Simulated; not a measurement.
Spin polarisation of the 5f13 shell in No3+. Start: [Rn] 5f(up 6.5, down 6.5); electrons of 5f are moved from spin down to spin up, other shells keep equal spins. All-electron calculation, scalar-relativistic Kohn-Sham, r2SCAN, spin-polarised, spherical densities, finite nucleus; meta-GGA in the generalised Kohn-Sham scheme; Fermi nuclear charge, rms radius of each element as measured or else 0.836 A^(1/3) + 0.57 fm. Program: a radial shooting solver on a logarithmic mesh with Libxc functionals.

moment (Bohr magnetons)	E - E(0) (eV)	e(5f up) (eV)	e(5f down) (eV)	6p down minus up (eV)
0	0.000	-36.820	-36.820	0.000
0.25	-0.013	-36.925	-36.714	0.098
0.5	-0.053	-37.028	-36.606	0.197
0.75	-0.119	-37.130	-36.497	0.295
1	-0.211	-37.231	-36.387	0.393

At moment 1 the spin-polarisation energy is -0.211 eV and the 5f exchange splitting 0.844 eV, that is 0.844 eV per Bohr magneton; E = -I m^2/4 would give I = 0.844 eV.

Cost: 5 timed runs behind this took 0.35 s of wall time each, on one thread (processor not recorded).
